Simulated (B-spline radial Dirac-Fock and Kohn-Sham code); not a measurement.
Elastic scattering of 19.2 keV positrons by the free radium atom

These are calculated numbers from an atomic code on a B-spline grid; the model is relativistic (Dirac) partial waves in the static field of the Dirac-Fock atom, without polarisation or absorption potentials.

| θ (°) | dσ/dΩ (a₀²/sr) |
| --- | --- |
| 5 | 15.0 |
| 10 | 1.88 |
| 15 | 0.539 |
| 20 | 0.218 |
| 25 | 0.110 |
| 30 | 0.0623 |
| 35 | 0.0379 |
| 40 | 0.0245 |
| 45 | 0.0166 |
| 50 | 0.0117 |
| 55 | 0.00854 |
| 60 | 0.00642 |
| 65 | 0.00496 |
| 70 | 0.00392 |
| 75 | 0.00317 |
| 80 | 0.00260 |
| 85 | 0.00217 |
| 90 | 0.00184 |
| 95 | 0.00158 |
| 100 | 0.00137 |
| 105 | 0.00121 |
| 110 | 0.00107 |
| 115 | 0.000964 |
| 120 | 0.000874 |
| 125 | 0.000800 |
| 130 | 0.000738 |
| 135 | 0.000687 |
| 140 | 0.000645 |
| 145 | 0.000610 |
| 150 | 0.000582 |
| 155 | 0.000559 |
| 160 | 0.000541 |
| 165 | 0.000528 |
| 170 | 0.000518 |
| 175 | 0.000513 |

The total elastic cross section is 2.94 a₀², the first transport cross section 0.0418 a₀² and the second, weighted with (3/2) sin²θ, 0.0928 a₀². The mean deflection is ⟨1 − cos θ⟩ = 0.0142, and 0.21 % of the collisions scatter beyond 90°.
